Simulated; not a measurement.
Species: Ar+. Configuration: [He] 2s2 2p5 3s2 3p5 4p1 (not the ground configuration).

Method: non-relativistic Kohn-Sham, LDA (Slater exchange, Perdew-Zunger correlation), spin-polarised, spherical densities, point nucleus; open shells are filled with parallel spins first; computed with a radial shooting solver on a logarithmic mesh with Libxc functionals.

Energy parts (eV):
part                      energy
total                 -14040.504
kinetic                14016.190
electron-nucleus      -32919.251
Hartree                 5609.701
exchange-correlation    -747.144

Orbitals (lengths in bohr, moments of r in powers of bohr; r(max) is where P^2 peaks):
orbital  occ.  eigenvalue (eV)    <r^2>   r(max)      <r>
1s up       1        -3164.075  0.01002  0.05668  0.08640
1s down     1        -3161.078  0.01001  0.05666  0.08634
2s up       1        -343.4673   0.1981   0.3372   0.4091
2s down     1        -339.1430   0.1992   0.3379   0.4103
2p up       3        -282.5562   0.1659   0.2759   0.3663
2p down     2        -277.5359   0.1675   0.2769   0.3680
3s up       1         -47.8194    1.881    1.104    1.277
3s down     1         -46.2569    1.912    1.110    1.288
3p up       3         -32.6952    2.247    1.153    1.382
3p down     2         -31.2096    2.302    1.164    1.399
4p up       1          -6.6627    22.41    3.956    4.453
4p down     0          -5.6945    24.39    4.013    4.626

The highest occupied level is 4p up at -6.663 eV. Virial ratio -V/T = 2.00173. Summed over all electrons, <r^2> = 38.80 bohr^2, which gives a Langevin (diamagnetic) susceptibility term of -30.7 x 10^-6 cm^3/mol. The electron density at the nucleus is 3842 e/bohr^3. The density falls to 0.001 e/bohr^3 at r = 4.57 bohr. The spin density at the nucleus is -0.238 e/bohr^3 (1s -1.844, 2s 1.244, 3s 0.362), a Fermi contact field of -12.5 T. Spin moment in Bohr magnetons: 3.

The run behind this needed 0.1 s of wall time on one thread (processor not recorded).
